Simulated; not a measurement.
Reactions of `O[SiH2][AlH][SiH3]`.

Calculated with an electronic-structure code (gas phase, PBE0-D4/def2-TZVP geometries, no zero-point term in ΔE). CBS: MP2 limit from def2 TZ/QZ plus the TZ coupled-cluster correction, frozen cores. This one scheme is used for every species. Functionals use def2-TZVPP. Elements past krypton have def2 core potentials. For Ga, Ge, I, Sn, Ti outer-core shells are correlated without core-valence functions, which leaves a few kJ/mol of doubt a bond. Scalar relativity is left out up to krypton. One conformer a species, not always the lowest.

```
                                                                                            reaction  CCSD/CBS(def2) (kJ/mol)  ωB97M-V (kJ/mol)  B2PLYP (kJ/mol)
                                 `O[SiH2][AlH][SiH3]` + `NCOCN` → `[NH2][AlH][SiH2]O` + `NCOC[SiH3]`                     -116              -119             -117
                        `O[SiH2][AlH][SiH3]` + `[CH3][SnH3]` → `[CH3][SnH2][SiH2]O` + `[AlH2][SiH3]`                      -25               -24              -23
`O[SiH2][AlH][SiH3]` + `C#[C][Ti]([OH])([F])[F]` → `C#C[SiH2][AlH][SiH3]` + `[OH][Ti]([OH])([F])[F]`                      -66               -84              -71
                       `O[SiH2][AlH][SiH3]` + `ClC[SiH2]Cl` → `[SiH3][AlH][Cl]` + `O[SiH2][SiH2]CCl`                      -70               -71              -70
                                             `O[SiH2][AlH][SiH3]` + HI → `O[SiH2]I` + `[AlH2][SiH3]`                     -103              -104             -101
                   `O[SiH2][AlH][SiH3]` + `FC(Cl)C[SiH3]` → `[SiH3]CC([SiH3])Cl` + `O[SiH2][AlH][F]`                     -243              -237             -237
                 `O[SiH2][AlH][SiH3]` + `[F][Ga]([F])[F]` → `O[SiH2][AlH][F]` + `[F][Ga]([F])[SiH3]`                     -165              -165             -162
                               `O[SiH2][AlH][SiH3]` + `COCCCl` → `O[SiH2]CCl` + `CO[CH2][AlH][SiH3]`                      -13               -24              -15
                                        `O[SiH2][AlH][SiH3]` + `OO` → `O[SiH3]` + `[OH][AlH][SiH2]O`                     -570              -555             -565
                 `O[SiH2][AlH][SiH3]` + `[GeH3][S][GeH3]` → `[SiH3][AlH][GeH3]` + `O[SiH2][S][GeH3]`                      -64               -67              -62
```

(1) Give the CCSD(T)/CBS values in the same order. (Estimate.)

Largest T1 diagnostic: 0.023, for `[OH][Ti]([OH])([F])[F]`.

Results:

(1) The program gave: -116, -25, -74, -70, -102, -243, -163, -14, -562, -64 kJ/mol.

Wall-clock times of runs on species here (2 to 14 atoms): PBE0-D4/def2-TZVPP single point (29 runs), 0.35 to 14 s each on 2 to 4 threads, plus one NVIDIA H100 GPU for one of the runs; wB97M-V/def2-TZVPP single point (29 runs), 1.2 to 41 s each on 2 to 4 threads, plus one NVIDIA H100 GPU for one of the runs; PBE0-D4/def2-TZVP relaxation (29 runs), 2 s to 3.1 min each on 2 to 4 threads, plus one NVIDIA H100 GPU for 2 of the runs; PBE0-D4/def2-TZVP vibrational analysis (20 runs), 3.6 s to 7.1 min each on 2 to 4 threads, plus one NVIDIA H100 GPU for one of the runs. They ran on various AMD EPYC, Arm Neoverse and Intel Xeon processors (where recorded). Some hosts and some GPUs were shared, so the times are rough. The program was a development build.
